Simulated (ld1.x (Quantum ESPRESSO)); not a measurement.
**Tl (Z = 81) ultrasoft: all-electron and pseudo phase curves**

ld1.x (Quantum ESPRESSO) 7.5 input, shortened:

```
&input
   title='Tl', zed=81., rel=1, dft='PZ', iswitch=3,
   config='[Xe] 4f14 5d10 5f-2 6s2 6p0.5'
 /
 &inputp
   pseudotype=3, tm=.true., lloc=-2, rcloc=1.75,
   nlcc=.true., rcore=1.00
 /
7
6S  1  0   2.00   0.00  1.95  2.50  0.0
6S  1  0   0.00  -0.30  1.95  2.50  0.0
6P  2  1   0.50   0.00  2.00  2.45  0.0
6P  2  1   0.00  -0.10  2.00  2.45  0.0
5D  3  2  10.00   0.00  1.20  1.60  0.0
5D  3  2   0.00  -0.80  1.20  1.60  0.0
5F  4  3  -2.00   0.25  1.55  2.00  0.0
 &test
   configts(1)='5d10 6s2 6p0.5'
 /
```

The phase is arctan(r·u′/u) with u = r·R(r), unwrapped; energies in Ry, scanned from -3 to 5 Ry. A pole is an energy at which the radial function vanishes at the test radius. The pseudo phase is shifted by a multiple of π to meet the all-electron one at the reference energy, and phase errors are pseudo minus all-electron; the curves can meet again beyond the range given. Levels narrower than the energy grid can be missing from the lists of poles.

Question: For each channel, where are the poles, and over which energies does the pseudopotential scatter like the atom?

Answer:

```tsv
channel	radius (bohr)	reference energy (Ry)	poles, all-electron	poles, pseudo	unbroken range about the reference energy with phases within 0.05 rad	phase error 1 Ry above the reference energy (rad)
s	2.72	-0.96	0.30	0.30, 2.78	below 2.4	+0.000
p	2.72	-0.39	1.91	1.90, 4.84	below 3.7	-0.000
d	2.72	-1.40	-1.24, 4.57	-1.24, 4.62	the whole range	-0.000
f	2.72	0.25	2.82	2.85	below 4.4	+0.003
```

The ghost test of this file was not conclusive. Its overlap operator is not positive definite in a basis up to 400 Ry (lowest eigenvalue d -0.38), so the file is unfit for use: the generalised eigenproblem breaks down once the basis is large enough, and its test numbers describe a broken file.

Phases in the s channel:

```json
{"E (Ry)": "-3.00", "all-electron": "1.272", "pseudo": "1.272"}
{"E (Ry)": "-2.52", "all-electron": "1.207", "pseudo": "1.206"}
{"E (Ry)": "-2.04", "all-electron": "1.076", "pseudo": "1.076"}
{"E (Ry)": "-1.56", "all-electron": "0.698", "pseudo": "0.698"}
{"E (Ry)": "-1.08", "all-electron": "-0.591", "pseudo": "-0.591"}
{"E (Ry)": "-0.60", "all-electron": "-1.288", "pseudo": "-1.288"}
{"E (Ry)": "-0.12", "all-electron": "-1.486", "pseudo": "-1.486"}
{"E (Ry)": "0.36", "all-electron": "-1.580", "pseudo": "-1.580"}
{"E (Ry)": "0.84", "all-electron": "-1.644", "pseudo": "-1.643"}
{"E (Ry)": "1.32", "all-electron": "-1.698", "pseudo": "-1.698"}
{"E (Ry)": "1.80", "all-electron": "-1.755", "pseudo": "-1.757"}
{"E (Ry)": "2.28", "all-electron": "-1.828", "pseudo": "-1.848"}
{"E (Ry)": "2.76", "all-electron": "-1.943", "pseudo": "-4.618"}
{"E (Ry)": "3.24", "all-electron": "-2.177", "pseudo": "-5.120"}
{"E (Ry)": "3.72", "all-electron": "-2.812", "pseudo": "-5.492"}
{"E (Ry)": "4.20", "all-electron": "-3.826", "pseudo": "-6.417"}
{"E (Ry)": "4.68", "all-electron": "-4.269", "pseudo": "-7.207"}
```

Timing: the calculation behind this needed 2.7 s (wall time) on one thread (processor not recorded).
